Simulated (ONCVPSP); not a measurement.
**Building the ONCV potential for Fe (Z = 26) (PBE, scalar-relativistic).**

iron, optimised norm-conserving Vanderbilt (ONCV), made with ONCVPSP 4.0.1 (PBE, scalar-relativistic). Core [Ar], reference 3d6 4s1 (charge +1). Waves: 4s: rc 1.95 bohr, ncon 4, nbas 7, qcut 3.8 1/bohr, 2 projectors, debl 3.2 Ha; p scattering state at 0.11 Ha: rc 1.75 bohr, ncon 4, nbas 7, qcut 5.1 1/bohr, 2 projectors, debl 3.4 Ha; 3d: rc 1.35 bohr, ncon 4, nbas 8, qcut 14.1 1/bohr, 3 projectors, debl 1.2 Ha. Local part: polynomial inside 1.10 bohr (lpopt 5, dvloc0 0 Ha). Core correction: Teter function, fcfact 5.25, rcfact 1.15.

All-electron outer shells of the reference configuration (PBE, scalar-relativistic, ld1.x):

```
shell  level (eV)  outermost node (bohr)  outermost maximum (bohr)
   3p      -68.58                   0.30                      0.72
   3d      -15.96                      –                      0.71
   4s      -12.33                   1.00                      2.29
```

Calculated quality:

- Cutoffs needed: 64 Ha and 73 Ha (the cutoffs (Ha) at which the residual kinetic energy of the hardest occupied pseudo-wave falls to 1 and 0.1 mHa per electron)
- Ghost test: ghosts flagged at negative energy: s at -23.4 eV, p at -47.7 eV; no localised positive-energy state flagged; a true bound ghost makes a file unfit for plane-wave use
- Configuration tests: 2 of 4 tests not solved or not reliable
- rms error of d²Exc/dni dnj: 12.34 mHa without and 7.31 mHa with the model core

Generation and tests took about 3.1 s on one core of a shared server CPU.
